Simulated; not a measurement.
The numbers below are computed, except where a source is named.
Task: These are the eigenvalues of the occupied orbitals of an atom or ion with whole-number occupations (eV). Code: a radial shooting solver on a logarithmic mesh with Libxc functionals. Model: scalar-relativistic Kohn-Sham, PBE, spin-polarised, spherical densities, point nucleus.

| orbital | eigenvalue |
|---|---|
| 1s up | -142878.8 |
| 1s down | -142878.7 |
| 2s up | -32904.94 |
| 2s down | -32897.45 |
| 2p up | -27951.53 |
| 2p down | -27944.87 |
| 3s up | -12809.20 |
| 3s down | -12798.91 |
| 3p up | -11403.03 |
| 3p down | -11393.23 |
| 3d up | -10494.69 |

Which element is it, and in what charge state? The configuration may be excited. Open shells, if any, are filled with parallel spins first.

Result: Z = 98, californium, charge +79: Cf79+ in [Ar] 3d1. The list shows which subshells hold electrons but not how many an open one holds; the 1s level, -5250.7 hartree, gives Z - s = 102.5 by -(Z - s)^2/2, which with screening and relativity narrows Z to a few neighbours, and the depths of the outer levels then fix element, charge and occupations together.

Cost: the run behind this took 0.15 s (wall time) on one thread (processor not recorded).
